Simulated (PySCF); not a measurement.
**Ag(CO)F: computed shieldings and shifts**

Ag(CO)F, CAgFO, point group C∞v.

Geometry:
```tsv
atom	x (Å)	y (Å)	z (Å)
Ag1	-0.010	0.011	-0.776
C2	0.004	0.000	1.177
O3	0.021	-0.020	2.305
F4	-0.015	0.009	-2.706
```

GIAO calculations in PySCF 2.14 on the PBE0-D3(BJ)/def2-SVP structure: isolated species, scalar relativity only through the core potential, equivalent atoms averaged; basis pcSseg-1 (def2-TZVP on Ag).

Problem. Give the isotropic shieldings (ppm) with B3LYP, PBE0.

Solution. 
```tsv
atoms	environment	B3LYP	PBE0
F4	fluorine bonded to Ag	359.3	377.2
O3	oxygen bonded to C	-51.8	-52.2
C2	carbon bonded to Ag, O	5.6	8.6
HOMO–LUMO gap (eV)	–	5.37	5.80
```

Problem. And the chemical shifts, against references computed in the same way?

Solution. 
```
atoms  nucleus, reference   B3LYP    PBE0
   F4     $^{19}$F, CFCl3  -187.4  -199.9
   O3       $^{17}$O, H2O   385.8   386.7
   C2       $^{13}$C, TMS   173.7   175.8
```

Problem. Which part of the shielding of F4 depends on the functional?

Solution. Diamagnetic: B3LYP 473, PBE0 473 ppm; paramagnetic: B3LYP -114, PBE0 -96 ppm. The diamagnetic part, set mainly by inner electrons, hardly moves; the paramagnetic part goes with low-lying magnetically allowed excitations and carries the spread.

Ag is described by an effective core potential, so it has no shielding of its own here; spin–orbit effects on the atoms bonded to it, which can be large, are absent, and the values of these neighbours are rough. Unscaled 19F shifts against computed CFCl3 carry errors that often reach 10 to 50 ppm. Unscaled 17O shifts of doubly bonded oxygen tend to come out too high, by tens of ppm or more. Experimental scales use liquid or dissolved standards, which lie at an offset from isolated H2O (liquid H2O: subtract about 36 ppm).

Wall time of the runs with 4 atoms in the input: B3LYP/pcSseg-1 Ag:def2-TZVP NMR shielding, 3.4 s; PBE0/pcSseg-1 Ag:def2-TZVP NMR shielding, 4.6 s. They ran on one thread (processor not recorded). The times give a sense of scale, and aren't a controlled comparison.
